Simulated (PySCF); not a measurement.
Level of theory: PBE-D3(BJ)/def2-TZVP (PySCF 2.14.0).

```python
import json, numpy as np
from pyscf import gto, dft
from fastk import lowrank_exchange
atoms = """
Si    -1.462396     0.989569    -0.425294
C     -0.904476    -0.544653     0.580790
N      0.246871    -1.069595     0.727238
Si     1.836123    -0.675872     0.112268
H     -2.101093     1.951830     0.526170
H     -0.332441     1.647680    -1.140607
H     -2.501144     0.540355    -1.404253
H     -1.743901    -1.042638     1.117681
H      2.697564    -0.463798     1.312684
H      2.296760    -1.884531    -0.632727
H      1.953051     0.521848    -0.786512
"""
def scf(charge, spin, dm0=None):
    mol = gto.M(atom=atoms, basis='def2-tzvp', ecp={}, charge=charge, spin=spin, verbose=4, max_memory=5040)
    mf = dft.KS(mol, xc='pbe').density_fit(auxbasis="def2-universal-jkfit")
    mf.disp = 'd3bj'
    mf.grids.level = 3
    mf.conv_tol = 1e-8
    mf.max_cycle = 60
    mf.kernel(dm0)
    if not mf.converged:
        mf = mf.newton().run(mf.mo_coeff, mf.mo_occ).undo_soscf()
    return mf
mf = scf(0, 0)
lowrank_exchange(mf)  # same exchange matrices as the stock routine, built faster for response steps
e, occ = np.ravel(mf.mo_energy), np.ravel(mf.mo_occ)
ev = 27.211386245988
occupied, empty = np.sort(e[occ > 0]) * ev, np.sort(e[occ == 0]) * ev
print("highest occupied levels (eV):", np.round(occupied[-6:], 3))
print("lowest empty levels (eV):", np.round(empty[:6], 3))
res = dict(converged=bool(mf.converged), energy=mf.e_tot, dispersion=float(mf.get_dispersion()) if mf.do_disp() else 0.0, nlc=bool(mf.do_nlc()), nao=mf.mol.nao, cycles=mf.cycles,
           occupied=occupied[-8:].tolist(), empty=empty[:8].tolist(), dipole=mf.dip_moment().tolist(), s2=float(mf.spin_square()[0]),
           mulliken=mf.mulliken_pop(verbose=3)[1].tolist(), meta_lowdin=mf.mulliken_meta(verbose=3)[1].tolist())
mf.grids = dft.gen_grid.Grids(mf.mol).set(level=1).build()  # coarser grid for the response steps
for singlet, n in ((True, 6), (False, 3)):
    td = mf.TDA(); td.singlet = singlet; td.nstates = n; td.conv_tol = 1e-4; td.kernel(); td.analyze(verbose=3)
    res["singlets" if singlet else "triplets"] = dict(e=(td.e * ev).tolist(), converged=np.ravel(td.converged).tolist(), f=td.oscillator_strength().tolist() if singlet else None)
dm = mf.make_rdm1()
res["vertical"] = []
for charge, spin in [(1, 1)]:
    ion = scf(charge, spin, np.array([dm / 2, dm / 2]) if dm.ndim == 2 else dm.sum(0))
    res["vertical"].append(dict(charge=charge, spin=spin, energy=ion.e_tot, converged=bool(ion.converged), s2=float(ion.spin_square()[0]), homo=float(np.ravel(ion.mo_energy)[np.ravel(ion.mo_occ) > 0].max() * ev)))
json.dump(res, open("result.json", "w"))
```

Output (fastk is a local helper that only speeds up exchange builds; the second block of atomic charges is the meta-Löwdin one):

```
nuclear repulsion = 198.16173525326
number of shells = 76
number of NR pGTOs = 274
number of NR cGTOs = 178
basis = def2-tzvp
ecp = {}

******** <class 'pyscf.df.df_jk.DFRKS'> ********
method = DFRKS
initial guess = minao
damping factor = 0
level_shift factor = 0
DIIS = <class 'pyscf.scf.diis.CDIIS'>
diis_start_cycle = 1
diis_space = 8
diis_damp = 0
SCF conv_tol = 1e-08
SCF conv_tol_grad = None
SCF max_cycles = 60
direct_scf = False
XC library pyscf.dft.libxc version 7.1.2
    S. Lehtola, C. Steigemann, M. J. T. Oliveira, and M. A. L. Marques,  SoftwareX 7, 1–5 (2018)
XC functionals = pbe
    J. P. Perdew, K. Burke, and M. Ernzerhof,  Phys. Rev. Lett. 77, 3865 (1996)
    J. P. Perdew, K. Burke, and M. Ernzerhof,  Phys. Rev. Lett. 78, 1396 (1997)
    J. P. Perdew, K. Burke, and M. Ernzerhof,  Phys. Rev. Lett. 77, 3865 (1996)
    J. P. Perdew, K. Burke, and M. Ernzerhof,  Phys. Rev. Lett. 78, 1396 (1997)
radial grids:
    Treutler-Ahlrichs [JCP 102, 346 (1995); DOI:10.1063/1.469408] (M4) radial grids

becke partition: Becke, JCP 88, 2547 (1988); DOI:10.1063/1.454033
grids dens level: 3
symmetrized grids: False
small_rho_cutoff = 0
Initial guess from minao.
tot grids = 135040
Calc dispersion correction with DFTD3.
Parameters: xc=pbe, version=d3bj, atm=False
init E= -675.601673597139
  HOMO = -0.263069670121702  LUMO = -0.137279262760131  gap/eV = 3.42293
cycle= 1 E= -675.610308303126  delta_E= -0.00863  |g|= 0.43  |ddm|= 2.44
  HOMO = -0.111914804127721  LUMO = -0.0327121074580364  gap/eV = 2.15522
cycle= 2 E= -675.386193679736  delta_E= 0.224  |g|= 1.03  |ddm|= 1.53
  HOMO = -0.199819896838275  LUMO = -0.0881498402750971  gap/eV = 3.03870
cycle= 3 E= -675.643843183547  delta_E= -0.258  |g|= 0.19  |ddm|= 1.23
  HOMO = -0.203276948377631  LUMO = -0.0996315216118546  gap/eV = 2.82034
cycle= 4 E= -675.650790973201  delta_E= -0.00695  |g|= 0.0792  |ddm|= 0.137
  HOMO = -0.198509009237245  LUMO = -0.092150842626225  gap/eV = 2.89415
cycle= 5 E= -675.65247943697  delta_E= -0.00169  |g|= 0.0157  |ddm|= 0.0751
  HOMO = -0.200058913935354  LUMO = -0.0941545345444403  gap/eV = 2.88180
cycle= 6 E= -675.652558267253  delta_E= -7.88e-05  |g|= 0.00283  |ddm|= 0.0172
  HOMO = -0.199606923267364  LUMO = -0.0936984884756775  gap/eV = 2.88192
cycle= 7 E= -675.65256093182  delta_E= -2.66e-06  |g|= 0.000591  |ddm|= 0.0038
  HOMO = -0.199614153106044  LUMO = -0.0937055120496808  gap/eV = 2.88192
cycle= 8 E= -675.652561049715  delta_E= -1.18e-07  |g|= 0.000121  |ddm|= 0.000844
  HOMO = -0.199616620453529  LUMO = -0.0937102453076797  gap/eV = 2.88186
cycle= 9 E= -675.652561054972  delta_E= -5.26e-09  |g|= 2.56e-05  |ddm|= 0.000153
  HOMO = -0.199613648057618  LUMO = -0.0937069954765946  gap/eV = 2.88187
Extra cycle  E= -675.652561054899  delta_E= 7.34e-11  |g|= 3.13e-05  |ddm|= 5.53e-05
converged SCF energy = -675.652561054899
highest occupied levels (eV): [-9.475 -8.704 -8.683 -8.195 -7.782 -5.432]
lowest empty levels (eV): [-2.55  -0.664 -0.054 -0.026  0.341  0.647]
Calc dispersion correction with DFTD3.
Parameters: xc=pbe, version=d3bj, atm=False
Dipole moment(X, Y, Z, Debye): -0.73020,  0.72911, -0.38232
 ** Mulliken atomic charges  **
charge of    0Si =      0.10250
charge of    1C =     -0.09835
charge of    2N =     -0.20366
charge of    3Si =      0.20840
charge of    4H =     -0.01117
charge of    5H =     -0.00586
charge of    6H =     -0.01119
charge of    7H =      0.10629
charge of    8H =     -0.02182
charge of    9H =     -0.02183
charge of   10H =     -0.04332
 ** Mulliken atomic charges  **
charge of    0Si =      0.36828
charge of    1C =     -0.13859
charge of    2N =     -0.40721
charge of    3Si =      0.52945
charge of    4H =     -0.06492
charge of    5H =     -0.06421
charge of    6H =     -0.06493
charge of    7H =      0.10736
charge of    8H =     -0.07776
charge of    9H =     -0.07776
charge of   10H =     -0.10972
tot grids = 40432

******** <class 'pyscf.tdscf.rks.TDA'> for <class 'pyscf.df.df_jk.DFRKS'> ********
nstates = 6 singlet
deg_eia_thresh = 1.000e-03
wfnsym = None
conv_tol = 0.0001
eigh lindep = 1e-12
eigh level_shift = 0
eigh max_cycle = 100

Excitation energies (eV)
[3.16460679 4.93973176 5.42271114 5.49845578 5.73213554 5.86630818]

** Singlet excitation energies and oscillator strengths **
Excited State   1:      3.16461 eV    391.78 nm  f=0.0002
Excited State   2:      4.93973 eV    250.99 nm  f=0.0391
Excited State   3:      5.42271 eV    228.64 nm  f=0.0008
Excited State   4:      5.49846 eV    225.49 nm  f=0.0364
Excited State   5:      5.73214 eV    216.30 nm  f=0.0070
Excited State   6:      5.86631 eV    211.35 nm  f=0.0424

******** <class 'pyscf.tdscf.rks.TDA'> for <class 'pyscf.df.df_jk.DFRKS'> ********
nstates = 3 triplet
deg_eia_thresh = 1.000e-03
wfnsym = None
conv_tol = 0.0001
eigh lindep = 1e-12
eigh level_shift = 0
eigh max_cycle = 100

Excitation energies (eV)
[2.51145937 4.53696774 4.59757984]

** Triplet excitation energies and oscillator strengths **
Excited State   1:      2.51146 eV    493.67 nm  f=0.0000
Excited State   2:      4.53697 eV    273.28 nm  f=0.0000
Excited State   3:      4.59758 eV    269.67 nm  f=0.0000

nuclear repulsion = 198.16173525326
number of shells = 76
number of NR pGTOs = 274
number of NR cGTOs = 178
basis = def2-tzvp
ecp = {}

******** <class 'pyscf.df.df_jk.DFUKS'> ********
method = DFUKS
initial guess = minao
damping factor = 0
level_shift factor = 0
DIIS = <class 'pyscf.scf.diis.CDIIS'>
diis_start_cycle = 1
diis_space = 8
diis_damp = 0
SCF conv_tol = 1e-08
SCF conv_tol_grad = None
SCF max_cycles = 60
direct_scf = False
number electrons alpha = 24  beta = 23
XC library pyscf.dft.libxc version 7.1.2
    S. Lehtola, C. Steigemann, M. J. T. Oliveira, and M. A. L. Marques,  SoftwareX 7, 1–5 (2018)
XC functionals = pbe
    J. P. Perdew, K. Burke, and M. Ernzerhof,  Phys. Rev. Lett. 77, 3865 (1996)
    J. P. Perdew, K. Burke, and M. Ernzerhof,  Phys. Rev. Lett. 78, 1396 (1997)
    J. P. Perdew, K. Burke, and M. Ernzerhof,  Phys. Rev. Lett. 77, 3865 (1996)
    J. P. Perdew, K. Burke, and M. Ernzerhof,  Phys. Rev. Lett. 78, 1396 (1997)
radial grids:
    Treutler-Ahlrichs [JCP 102, 346 (1995); DOI:10.1063/1.469408] (M4) radial grids

becke partition: Becke, JCP 88, 2547 (1988); DOI:10.1063/1.454033
grids dens level: 3
symmetrized grids: False
small_rho_cutoff = 0
tot grids = 135040
Calc dispersion correction with DFTD3.
Parameters: xc=pbe, version=d3bj, atm=False
init E= -675.652561054898
  alpha nocc = 24  HOMO = -0.199621515696169  LUMO = -0.0937134660975474
  beta  nocc = 23  HOMO = -0.285971716570003  LUMO = -0.199621515696183

WARN: HOMO -0.199621515696169 >= LUMO -0.199621515696183

cycle= 1 E= -675.273842730421  delta_E= 0.379  |g|= 0.318  |ddm|= 0.621
  alpha nocc = 24  HOMO = -0.499387024126022  LUMO = -0.419128453505955
  beta  nocc = 23  HOMO = -0.498400566462874  LUMO = -0.49569283502968
  HOMO = -0.498400566463  LUMO = -0.49569283503  gap/eV = 0.07368
cycle= 2 E= -674.599282491164  delta_E= 0.675  |g|= 1.11  |ddm|= 0.976
  alpha nocc = 24  HOMO = -0.479659379700903  LUMO = -0.333557386155498
  beta  nocc = 23  HOMO = -0.488029596181721  LUMO = -0.442607751499306
  HOMO = -0.479659379701  LUMO = -0.442607751499  gap/eV = 1.00823
cycle= 3 E= -675.337010331576  delta_E= -0.738  |g|= 0.0684  |ddm|= 0.759
  alpha nocc = 24  HOMO = -0.464905791640657  LUMO = -0.319864196810197
  beta  nocc = 23  HOMO = -0.478145285580615  LUMO = -0.423293458667295
  HOMO = -0.464905791641  LUMO = -0.423293458667  gap/eV = 1.13233
cycle= 4 E= -675.339317425813  delta_E= -0.00231  |g|= 0.0455  |ddm|= 0.122
  alpha nocc = 24  HOMO = -0.468272569779651  LUMO = -0.321934370519685
  beta  nocc = 23  HOMO = -0.478174147217127  LUMO = -0.423867796450619
  HOMO = -0.46827256978  LUMO = -0.423867796451  gap/eV = 1.20832
cycle= 5 E= -675.340421965712  delta_E= -0.0011  |g|= 0.0166  |ddm|= 0.0438
  alpha nocc = 24  HOMO = -0.467744176147264  LUMO = -0.31979054473242
  beta  nocc = 23  HOMO = -0.478588750624384  LUMO = -0.422654616326362
  HOMO = -0.467744176147  LUMO = -0.422654616326  gap/eV = 1.22695
cycle= 6 E= -675.340494012853  delta_E= -7.2e-05  |g|= 0.0117  |ddm|= 0.0156
  alpha nocc = 24  HOMO = -0.468487976305164  LUMO = -0.321095837740053
  beta  nocc = 23  HOMO = -0.478604660868899  LUMO = -0.422915626298558
  HOMO = -0.468487976305  LUMO = -0.422915626299  gap/eV = 1.24009
cycle= 7 E= -675.340568831764  delta_E= -7.48e-05  |g|= 0.00299  |ddm|= 0.00829
  alpha nocc = 24  HOMO = -0.46876315819491  LUMO = -0.321175406091811
  beta  nocc = 23  HOMO = -0.478783382347236  LUMO = -0.422890260326078
  HOMO = -0.468763158195  LUMO = -0.422890260326  gap/eV = 1.24827
cycle= 8 E= -675.340574938078  delta_E= -6.11e-06  |g|= 0.000833  |ddm|= 0.00295
  alpha nocc = 24  HOMO = -0.468813516954165  LUMO = -0.321257663014006
  beta  nocc = 23  HOMO = -0.478714554477682  LUMO = -0.422874457600027
  HOMO = -0.468813516954  LUMO = -0.4228744576  gap/eV = 1.25007
cycle= 9 E= -675.340575694034  delta_E= -7.56e-07  |g|= 0.000308  |ddm|= 0.00128
  alpha nocc = 24  HOMO = -0.468845488311696  LUMO = -0.321270614104765
  beta  nocc = 23  HOMO = -0.478730847164652  LUMO = -0.422878797606284
  HOMO = -0.468845488312  LUMO = -0.422878797606  gap/eV = 1.25082
cycle= 10 E= -675.340575821901  delta_E= -1.28e-07  |g|= 0.000125  |ddm|= 0.000539
  alpha nocc = 24  HOMO = -0.468836842506646  LUMO = -0.321271794271162
  beta  nocc = 23  HOMO = -0.478736793761242  LUMO = -0.422869898178533
  HOMO = -0.468836842507  LUMO = -0.422869898179  gap/eV = 1.25082
cycle= 11 E= -675.340575839705  delta_E= -1.78e-08  |g|= 7.99e-05  |ddm|= 0.000199
  alpha nocc = 24  HOMO = -0.468848163745617  LUMO = -0.321285628097698
  beta  nocc = 23  HOMO = -0.478733165348232  LUMO = -0.422877307709324
  HOMO = -0.468848163746  LUMO = -0.422877307709  gap/eV = 1.25093
cycle= 12 E= -675.340575846317  delta_E= -6.61e-09  |g|= 2.45e-05  |ddm|= 0.000137
  alpha nocc = 24  HOMO = -0.468840970497318  LUMO = -0.321279381743572
  beta  nocc = 23  HOMO = -0.478733972273919  LUMO = -0.422870523779324
  HOMO = -0.468840970497  LUMO = -0.422870523779  gap/eV = 1.25092
Extra cycle  E= -675.340575844986  delta_E= 1.33e-09  |g|= 5.9e-05  |ddm|= 4.45e-05
converged SCF energy = -675.340575844986  <S^2> = 0.75450195  2S+1 = 2.0044969
```

Cost: roughly 3.0 core-minutes.
